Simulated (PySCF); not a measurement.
Excitation energies in several basis sets

Compound: 1,5-dichloropentane, C5H10Cl2.
SMILES with atom numbers: `[Cl:1][CH2:2][CH2:3][CH2:4][CH2:5][CH2:6][Cl:7]` (hydrogens: H8, H9 on C2; H10, H11 on C3; H12, H13 on C4; H14, H15 on C5; H16, H17 on C6)

Cartesian coordinates in Å at the PBE0-D3(BJ)/def2-SVP level; atoms count from 1:
```
atom  x, y, z in Å
Cl1    2.613    2.038   -0.685
C2     2.195    0.990    0.710
C3     1.014    0.091    0.413
C4    -0.288    0.835    0.169
C5    -1.453   -0.090   -0.145
C6    -2.768    0.624   -0.372
Cl7   -3.344    1.462    1.106
H8     3.096    0.408    0.941
H9     1.987    1.662    1.555
H10    1.260   -0.544   -0.455
H11    0.899   -0.592    1.274
H12   -0.541    1.442    1.054
H13   -0.146    1.547   -0.662
H14   -1.233   -0.670   -1.060
H15   -1.583   -0.829    0.664
H16   -2.680    1.393   -1.153
H17   -3.562   -0.077   -0.660
```

TDDFT with PBE0 (PySCF), vertical singlets, core orbitals frozen in the response, spherical d and f functions. The structure is a single PBE0-D3(BJ)/def2-SVP conformer in the gas phase; no vibrational or solvent corrections.

Task: How do the low singlets change with the basis? Take 6-31G*, 6-31+G*, def2-SVP, def2-SVPD, aug-cc-pVDZ and def2-TZVP.

Result: 

```csv
basis,functions,diffuse,S1 (eV),S2 (eV),S3 (eV),S4 (eV),S5 (eV),LUMO (eV),α (au)
6-31G*,126,no,7.61,7.62,7.71,7.72,8.78,1.12,71.4
6-31+G*,154,yes,7.24,7.24,7.34,7.36,7.72,0.22,80.9
def2-SVP,156,no,7.76,7.77,7.88,7.89,8.79,1.34,72.0
def2-SVPD,234,yes,7.31,7.32,7.42,7.43,7.98,0.44,90.3
aug-cc-pVDZ,259,yes,7.15,7.15,7.26,7.27,7.38,-0.14,91.3
def2-TZVP,289,no,7.42,7.42,7.52,7.54,8.39,0.80,84.3
```

States are compared by their number. Against the largest diffuse basis here (aug-cc-pVDZ, itself not a converged limit), sets without diffuse functions differ by up to 0.61 eV in S1 and 1.41 eV in S5; the smaller diffuse sets differ by up to 0.16 and 0.60 eV. State by state, the largest deviation of a set without diffuse functions is S1 0.61, S2 0.62, S3 0.62, S4 0.63, S5 1.41 eV. The same number needn't mean the same state in each row. Against aug-cc-pVDZ the polarisability deviates by -22% in 6-31G*, -11% in 6-31+G*, -21% in def2-SVP, -1% in def2-SVPD, -8% in def2-TZVP. A single + in a Pople set puts diffuse functions on heavy atoms only.

Wall-clock times with 17 atoms in the input: TDDFT PBE0/6-31G*, 19 s; TDDFT PBE0/6-31+G*, 23 s; TDDFT PBE0/def2-SVP, 26 s; TDDFT PBE0/aug-cc-pVDZ, 52 s; TDDFT PBE0/def2-TZVP, 88 s; TDDFT PBE0/def2-SVPD, 3.7 min. They ran on one thread (processor not recorded). Each time covers all that its run computed.
